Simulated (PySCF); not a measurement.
## A parent and its derivatives

Computed, not measured: TDDFT B3LYP/def2-SVPD, vertical, gas phase, core orbitals frozen in the response (PySCF 2.14.0, density-fitted response routines). Geometries: GFN2-xTB; one conformer of each isolated species. Triplets are in the Tamm–Dancoff approximation. Ions are computed without counter-ions or solvent.

Parent: `CN(C)P1C=C1`, with lowest singlet excitation energy 4.05 eV, mean static polarisability 80.0 au, S1–T1 gap 0.12 eV, lowest triplet energy 3.92 eV, HOMO energy -5.64 eV. Its spectrum: 4.05 eV (f 0.000); 4.69 eV (f 0.002); 5.26 eV (f 0.044); 5.74 eV (f 0.004); 5.80 eV (f 0.004).

Shifts from the parent:

```csv
change,SMILES,Δ S1 (eV),Δ α (au),Δ S1−T1 (eV),Δ T1 (eV),Δ HOMO (eV)
phosphine turned into its sulfide,CN(C)P1(=S)C=C1,+0.02,+20.8,+0.31,-0.29,-0.62
phosphine turned into its methylene ylide,C=P1(N(C)C)C=C1,-0.79,+16.2,+0.39,-1.19,+0.60
```

Predict the same shifts for this change: phosphine turned into its P-methylated cation (`CN(C)[P+]1(C)C=C1`).

Δ lowest singlet excitation energy +0.52 eV, Δ mean static polarisability +2.3 au, Δ S1–T1 gap +0.19 eV, Δ lowest triplet energy +0.33 eV, Δ HOMO energy -5.78 eV. Spectrum: 4.57 eV (f 0.003); 5.60 eV (f 0.074); 6.53 eV (f 0.030); 6.67 eV (f 0.008); 7.05 eV (f 0.013). S1 falls most with phosphine turned into its methylene ylide (-0.79 eV), and it rises most with phosphine turned into its P-methylated cation (+0.52 eV). S1 is simply the lowest singlet of each species and needn't be the same kind of state throughout.

Lowest levels of each derivative:
- `CN(C)P1(=S)C=C1`: 4.07 eV (f 0.008); 4.43 eV (f 0.000); 4.69 eV (f 0.006)
- `CN(C)[P+]1(C)C=C1`: 4.57 eV (f 0.003); 5.60 eV (f 0.074); 6.53 eV (f 0.030)
- `C=P1(N(C)C)C=C1`: 3.25 eV (f 0.012); 4.35 eV (f 0.098); 4.68 eV (f 0.004)

Cost: 4 timed runs behind this (TDDFT B3LYP/def2-SVPD; inputs of 14 to 18 atoms) took 22 to 99 s of wall time each, on one thread of Arm Neoverse V2 (where recorded). Some hosts were shared, so the times are rough.
